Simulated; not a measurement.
Harmonic frequencies (cm⁻¹) at PBE0-D4/def2-TZVP from the program: 85, 112, 149, 158, 194, 350, 432, 521, 551, 585, 679, 698, 812, 921, 933, 948, 966, 1158, 1838, 1846, 2207, 2216, 2235, 3130.

Problem. Which molecule is it?
A. `FC([SiH3])[TeH]`
B. `[CH3][In]([SiH3])[Cl]`
C. `C1[O][AlH][SiH2]1`
D. `[SiH3][CH](Cl)[InH2]`

Solution. D.

Wall times of runs on species here: PBE0-D4/def2-TZVP vibrational analysis (4 runs), 83 s to 2.8 min each. They ran on 2 to 4 threads of various AMD EPYC, Arm Neoverse and Intel Xeon processors (where recorded). Some shared hosts; development build.
